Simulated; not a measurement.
The same path of Cl2GaH + H4Si (9 atoms, charge 0, multiplicity 1) was run twice with different band settings. Lost on the way: Ga1–H2, H5–Si6. Made: Ga1–Si6, H2–H5.

Method: RKS PBE-D4/def2-SVP.

Relaxed end points:

```xyz
9
Properties=species:S:1:pos:R:3
Ga -1.752 0.354 -0.043
H -2.652 -0.710 0.660
Cl -1.580 0.490 -2.199
Cl -0.984 2.088 1.021
H -0.036 -0.814 0.254
Si 1.434 -0.419 0.107
H 1.950 -0.180 1.493
H 2.096 -1.605 -0.535
H 1.525 0.796 -0.758
```

```xyz
9
Properties=species:S:1:pos:R:3
Ga -0.648 0.807 -0.420
H -1.826 -1.045 1.124
Cl -1.740 0.506 -2.271
Cl -1.684 2.083 1.001
H -1.690 -1.553 0.559
Si 1.555 -0.067 -0.050
H 1.833 -0.132 1.425
H 1.650 -1.440 -0.654
H 2.552 0.843 -0.714
```

Common settings: climbing image yes; spring 5.0 eV/Å²; optimiser quadratic models (default); start path through a guess of the saddle point; force threshold 0.05 eV/Å; iteration limit 60; end points relaxed.

| run | movable images |
| --- | --- |
| 1 | 9 |
| 2 | 2 |

(1) What does each run give, and how far can it be trusted?

Answers

(1) Run 1: converged after 10 iterations, highest image 1.685 eV above the first end. A vibrational analysis at the climbing image gives one clearly imaginary mode, 1272i cm⁻¹: a first-order saddle point.
Run 2: converged after 13 iterations, highest image 1.685 eV above the first end. Neighbouring images differ by up to 1.7 eV, so the band resolves the path poorly. Another band between the same ends (9 images) ends at a top of the same energy, where a vibrational analysis finds 1 clearly imaginary mode. So few images can step over the top or miss a turn of the path.
The orbitals stay closed-shell, which can raise the energy where a bond breaks towards radicals; this wasn't checked here.

Wall times: PBE-D4/def2-SVP relaxation (2 runs, 9 atoms), 14 to 18 s each; PBE-D4/def2-SVP vibrational analysis, 37 s; PBE-D4/def2-SVP path search (2 runs, 9 atoms), 30 s to 1.7 min each. They ran on 2 threads of Intel Xeon 6975P-C (Granite Rapids). Launch command: `dft run input.yaml --threads 2 --pin off --max-ram 3072MiB --backend cpu --events-out ev --progress --plain --runs-dir out`. Each time covers all that its run computed. The hosts were shared with other jobs. The program was a development build.
